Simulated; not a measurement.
Question: Name a neutral molecule of C, F, O, S, Si and H with LUMO energy (B3LYP/def2-TZVPP) between -0.15 and 0.15 eV and HOMO–LUMO gap (B3LYP/def2-TZVPP) between 6.65 and 6.95 eV (PBE0-D4/def2-TZVP geometry).

Answer: `CO[SiH](F)SC` (-0.13 eV, 6.82 eV). Other molecules can fit too; these were computed, each in one conformer that needn't be the lowest.

B3LYP here is the variant with VWN-RPA as its local correlation; programs differ in this.

Wall time of a run on this molecule: PBE0-D4/def2-TZVP relaxation, 32 s. It ran on one NVIDIA H100 GPU, with 2 threads of AMD EPYC 7R13. Shared host and GPU; development build.
